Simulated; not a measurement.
All-electron atom: neutral neodymium in [Kr] 4d10 4f4 5s1 5p6 6s2 6p1 (not the ground configuration). All-electron calculation, scalar-relativistic Kohn-Sham, PBE, spin-polarised, spherical densities, point nucleus; open shells are filled with parallel spins first (spin-orbit coupling, left out, can overturn this in heavy ions). Program: a radial shooting solver on a logarithmic mesh with Libxc functionals.

Normalised radial functions P(r) = r R(r), r in bohr:

```
   r/bohr * 4f up (the largest magnitude, 0.978, reaches the edge; | marks zero)
0.0008349 *
 0.001141 *
 0.001571 *
 0.002146 *
 0.002932 *
 0.004037 *
 0.005515 *
 0.007535 *
  0.01029 *
  0.01418 *
  0.01937 *
  0.02646 *
  0.03644 *
  0.04978 *
    0.068 |*
  0.09365 | *
   0.1279 |    *
   0.1748 |           *
   0.2388 |                     *
   0.3288 |                                  *
   0.4492 |                                               *
   0.6137 |                                                      *
   0.8452 |                                                   *
    1.155 |                                          *
    1.577 |                            *
    2.172 |                *
    2.968 |       *
    4.054 |  *
    5.539 |*
    7.628 *
    10.42 *
    14.24 *
```

4f up: eigenvalue -8.979 eV, 0 radial nodes, <r> = 1.03 bohr, 90 % of the charge inside 1.77 bohr.

The calculation behind this needed 0.26 s of wall time on one thread (processor not recorded).
